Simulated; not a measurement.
Task: Charge is removed step by step from the 6d down level of Cn, starting from [Rn] 5f14 6d(up 5, down 5) 7s2. Calculated with a radial shooting solver on a logarithmic mesh with Libxc functionals: scalar-relativistic Kohn-Sham, SCAN, spin-polarised, spherical densities, finite nucleus; meta-GGA in the generalised Kohn-Sham scheme; Fermi nuclear charge, rms radius 6.07 fm (estimated from 0.836 A^(1/3) + 0.57 fm). At the starting occupation the eigenvalue is -8.353 eV. Estimate the energy to remove one whole electron from this level, the eigenvalue at the end, and how far E(n) bends from a straight line.

Result: Delta-SCF 13.288 eV; final eigenvalue -18.450 eV; the deviation from the straight line is -1.263 eV at 0.5 electron removed, the largest on the grid computed. Slater's transition state (half an electron removed) gives 13.237 eV. Integrating minus the eigenvalue over the occupation (Janak's theorem) gives 13.292 eV. In this scalar-relativistic scheme the density is built from large components alone, so the theorem holds only approximately. The mean slope of the eigenvalue, de/dn, is 10.1 eV per electron.

Time and hardware: 9 timed runs behind this took 0.32 s of wall time each, on one thread (processor not recorded).
